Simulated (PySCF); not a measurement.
CH9AlO2Si2 (SMILES [CH3][Al]([O][SiH3])[O][SiH3]), singlet, at a GFN2-xTB geometry (such geometries of metal compounds can be far from the true shape).

Input for PySCF:
```python
from pyscf import gto, scf, dft

mol = gto.Mole()
mol.atom = '''
    Al    0.32822742    0.51741072    0.46892231
    C     1.16848016    1.86037234    1.66597219
    H     1.79239289    1.38246890    2.42004864
    H     0.41324739    2.46018410    2.17392398
    H     1.79207614    2.55355308    1.10100796
    O    -0.78572777    0.98862120   -0.69801574
    Si   -1.87081817    1.39148817   -1.84213483
    H    -3.19780629    1.07484934   -1.30942585
    H    -1.56441436    0.61829392   -3.04673104
    H    -1.71333385    2.83047692   -2.07166942
    O     0.70859396   -1.11571406    0.58712668
    Si    1.04257281   -2.70645677    0.66099281
    H    -0.19532967   -3.40007236    1.02218297
    H     2.06855509   -2.86552681    1.69579393
    H     1.53928084   -3.11649754   -0.65385383
'''
mol.basis = 'pc-1'
mol.verbose = 4
mol.build()

mf = dft.RKS(mol)
mf.xc = 'm062x'
mf = mf.density_fit(auxbasis='def2-universal-jkfit')
mf.kernel()
```

### Question
What does this run give for the HOMO energy, Mulliken (on the basis functions themselves) charges in atom order, HOMO-LUMO gap, number of basis functions, total energy?

### Answer

| Property | Result |
|---|---|
| HOMO energy | -9.62 eV |
| Mulliken (on the basis functions themselves) charges in atom order | Al1 1.24, C2 -0.71, H3 0.13, H4 0.13, H5 0.13, O6 -0.83, Si7 0.82, H8 -0.15, H9 -0.15, H10 -0.15, O11 -0.83, Si12 0.82, H13 -0.15, H14 -0.15, H15 -0.15 |
| HOMO-LUMO gap | 10.25 eV |
| number of basis functions | 141 |
| total energy | -1015.3973 Eh |

### Question
Roughly what does it cost on one core?

### Answer
roughly 30 core-seconds.
